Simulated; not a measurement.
`C[NH][Ga]([CH3])[CH3]` + NH₃ → `[CH3][Ga]([CH3])[NH2]` + CH₃NH₂ at 700 K and 1 bar (ligand exchange at a Ga–N bond).

Gas-phase electronic energies from the program, PBE0-D4/def2-TZVP geometries. CCSD(T)/CBS adds triple-zeta CCSD(T) − MP2 to the extrapolated MP2 energy (def2 sets, frozen cores). This one scheme is used for every species. For Ga outer-core shells are correlated without core-valence functions, which leaves a few kJ/mol of doubt a bond. Scalar relativity is left out up to krypton. Each species was taken in one conformer, which may not be the lowest.

```csv
species,CCSD(T)/CBS energy (Eh),H − E (kJ/mol),S (J/(mol·K))
`C[NH][Ga]([CH3])[CH3]`,-2098.84965,430.7,558.1
NH₃,-56.50880,116.9,226.5
`[CH3][Ga]([CH3])[NH2]`,-2059.60461,340.2,495.5
CH₃NH₂,-95.75281,207.6,296.6
```

H − E and S are ideal-gas, rigid-rotor, harmonic terms from PBE0-D4/def2-TZVP, for one conformer and one mirror image of each species. 1 Eh = 2625.50 kJ/mol, R = 8.31446 J/(mol·K).

Question: By hand: ΔE, ΔH, ΔS and ΔG.

Answer: ΔE = (-2059.60461) + (-95.75281) − (-2098.84965) − (-56.50880) = 0.00103 Eh = 2.7 kJ/mol. Δ(H − E) = 340.2 + 207.6 − 430.7 − 116.9 = 0.2, so ΔH = 2.9 kJ/mol. ΔS = 495.5 + 296.6 − 558.1 − 226.5 = 7.5 J/(mol·K). ΔG = 2.9 − 700 × (7.5)/1000 = -2.4 kJ/mol.

Question: By hand: the equilibrium constant, and the temperature at which ΔG would vanish if ΔH and ΔS stayed fixed.

Answer: log₁₀ K = −ΔG/(RT ln 10) = 0.2. ΔG = 0 at ΔH/ΔS = 387 K, though so small a ΔH makes that figure unsure.

TΔS isn't small against ΔH here. The sign of ΔG lies within the doubt. A doubt of 5 kJ/mol in ΔE shifts log₁₀ K by 0.4 here. Other conformers and mirror images would add mixing entropy, several J/(mol·K) or more a flexible species. Modes under 60 cm⁻¹, often nearly free rotors, make the harmonic entropy too high. These are equilibria of isolated gas molecules and say nothing of rates. Largest T1 diagnostic: 0.012 (customary marks: 0.02 for closed shells, 0.045 for open ones).

Wall-clock times of runs on species here (4 to 15 atoms): PBE0-D4/def2-TZVP relaxation (4 runs), 2.4 to 69 s each on 2 to 4 threads, plus one NVIDIA H100 GPU for one of the runs; PBE0-D4/def2-TZVP vibrational analysis (4 runs), 7.5 s to 3 min each on 2 to 4 threads, plus one NVIDIA H100 GPU for one of the runs. The processor was AMD EPYC 7R13 (where recorded). Some hosts and some GPUs were shared with other jobs. The program was a development build.
